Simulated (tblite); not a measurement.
Parent: `[CH3:1][S:2][Si@@H:3]([NH2:4])[SiH2:5][SiH2:6][C:7]#[N:8]` with C1–S2–Si3–N4 -175°, S2–Si3–N4–H -29° and -169°, S2–Si3–Si5–Si6 -126°, Si3–Si5–Si6–C7 107°, C2H10N2SSi3.

Computed geometry: GFN2-xTB, gas phase. One conformer each, not checked by frequencies here.

```
coordinate of the parent    value
                   C1–S2  1.816 Å
                  S2–Si3  2.156 Å
                  Si3–N4  1.719 Å
                 Si3–Si5  2.320 Å
                 Si5–Si6  2.322 Å
                  Si6–C7  1.866 Å
                   C7≡N8  1.146 Å
               C1–S2–Si3    98.7°
               S2–Si3–N4   102.1°
              S2–Si3–Si5   112.8°
              N4–Si3–Si5   107.5°
             Si3–Si5–Si6   115.5°
              Si5–Si6–C7   110.3°
               Si6–C7–N8   178.4°
```

Q: How does the shared frame change in `[CH3:1][S:2][SiH2:3][SiH2:4][SiH2:5][C:6]#[N:7]` with C1–S2–Si3–Si4 -172°, S2–Si3–Si4–Si5 60°, Si3–Si4–Si5–C6 51°, C2H9NSSi3? Atoms pair as C1 = C1, S2 = S2, Si3 = Si3, Si5 = Si4, Si6 = Si5, C7 = C6, N8 = N7 (parent first).

A: 
```json
{"parent": "C1–S2", "relative": "C1–S2", "value in the relative": "1.814 Å", "change": "-0.002"}
{"parent": "S2–Si3", "relative": "S2–Si3", "value in the relative": "2.155 Å", "change": "-0.001"}
{"parent": "Si3–Si5", "relative": "Si3–Si4", "value in the relative": "2.311 Å", "change": "-0.009"}
{"parent": "Si5–Si6", "relative": "Si4–Si5", "value in the relative": "2.327 Å", "change": "+0.005"}
{"parent": "Si6–C7", "relative": "Si5–C6", "value in the relative": "1.869 Å", "change": "+0.003"}
{"parent": "C7≡N8", "relative": "C6≡N7", "value in the relative": "1.146 Å", "change": "0.000"}
{"parent": "C1–S2–Si3", "relative": "C1–S2–Si3", "value in the relative": "100.4°", "change": "+1.7"}
{"parent": "S2–Si3–Si5", "relative": "S2–Si3–Si4", "value in the relative": "104.4°", "change": "-8.4"}
{"parent": "Si3–Si5–Si6", "relative": "Si3–Si4–Si5", "value in the relative": "114.0°", "change": "-1.5"}
{"parent": "Si5–Si6–C7", "relative": "Si4–Si5–C6", "value in the relative": "105.7°", "change": "-4.6"}
{"parent": "Si6–C7–N8", "relative": "Si5–C6–N7", "value in the relative": "177.4°", "change": "-1.0"}
```

Of the parent's bonds, Si3–Si5 changes most (-0.009 Å). Point group C1 → C1.

Q: How does the shared frame change in `[CH3:1][O:2][Si@@H:3]([NH2:4])[SiH2:5][SiH2:6][C:7]#[N:8]` with C1–O2–Si3–N4 59°, O2–Si3–N4–H -178° and 43°, O2–Si3–Si5–Si6 -4°, Si3–Si5–Si6–C7 33°, C2H10N2OSi3? Atoms pair as Si3 = Si3, N4 = N4, Si5 = Si5, Si6 = Si6, C7 = C7, N8 = N8 (parent first).

A: 
```
     parent     relative  value in the relative  change
     Si3–N4       Si3–N4                1.732 Å  +0.013
    Si3–Si5      Si3–Si5                2.303 Å  -0.017
    Si5–Si6      Si5–Si6                2.325 Å  +0.003
     Si6–C7       Si6–C7                1.869 Å  +0.003
      C7≡N8        C7≡N8                1.147 Å  +0.001
 N4–Si3–Si5   N4–Si3–Si5                 119.7°   +12.2
Si3–Si5–Si6  Si3–Si5–Si6                 115.3°    -0.2
 Si5–Si6–C7   Si5–Si6–C7                 110.2°    -0.1
  Si6–C7–N8    Si6–C7–N8                 179.1°    +0.7
```

Of the parent's bonds, Si3–Si5 changes most (-0.017 Å). Bonds of the relative outside the shared frame: C1–O2 1.394, O2–Si3 1.624 Å. Point group C1 → C1.

Timing: 3 timed runs behind this (GFN2-xTB geometry optimisation; inputs of 16 to 18 atoms) took 2 to 7.6 s of wall time each, on one thread of Arm Neoverse N1 or Intel Xeon at 2.5 GHz. The hosts were shared with other jobs, which can slow a run.
